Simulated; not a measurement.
A made-up structure of CH5BOSi, closed shell:

| atom | x (Å) | y (Å) | z (Å) |
| --- | --- | --- | --- |
| C1 | -0.2539 | 1.0543 | -1.4616 |
| B2 | 0.2380 | 0.1677 | -0.3269 |
| Si3 | 0.3831 | -0.8279 | 2.5705 |
| O4 | 0.2103 | -1.1835 | 0.9587 |
| H5 | -0.3597 | 0.3744 | -2.3229 |
| H6 | -1.2491 | 1.4763 | -1.2910 |
| H7 | 0.4405 | 1.8446 | -1.7567 |
| H8 | 0.7278 | -1.9739 | 0.7386 |
| H9 | -0.7927 | -0.3648 | 3.2182 |

It is relaxed with PBE-D4/def2-SVP and then PBE0-D4/def2-TZVP. Atoms count as bonded within 1.22 times the sum of their covalent radii (H–H: 0.88 Å). The end point is not checked to be a true minimum.

Problem. Does its bonding change? (Judge from chemistry; the calculation decides.)

Solution. The calculation gives: Yes. Formed: B2–Si3; broken: none.

Where it ends: The first stage lowers the energy by 5.15 eV in 72 steps. It ends as CH₅BOSi ([CH3][B][SiH][OH]):
```xyz
9
angstrom
C 0.0585 1.1569 -1.4113
B 0.2390 0.2096 -0.2342
Si -0.0443 -0.5360 1.4525
O -0.5217 -2.1167 1.6186
H 0.6808 0.9293 -2.2800
H -0.9836 1.2825 -1.7208
H 0.3787 2.1402 -1.0293
H -1.4529 -2.2807 1.4673
H 0.9899 -0.2177 2.4639
```

Labels in which every atom is bracketed show which atoms are joined, not bond orders.

For scale, one of the runs: PBE0-D4/def2-TZVP relaxation, 160 basis functions, launched by `dft run in.yaml --threads 2 --pin off --events-out ev --progress --plain --max-ram 4352MiB`. The run took about 31 s on 2 CPU threads of an Intel Xeon Platinum 8488C (shared host).
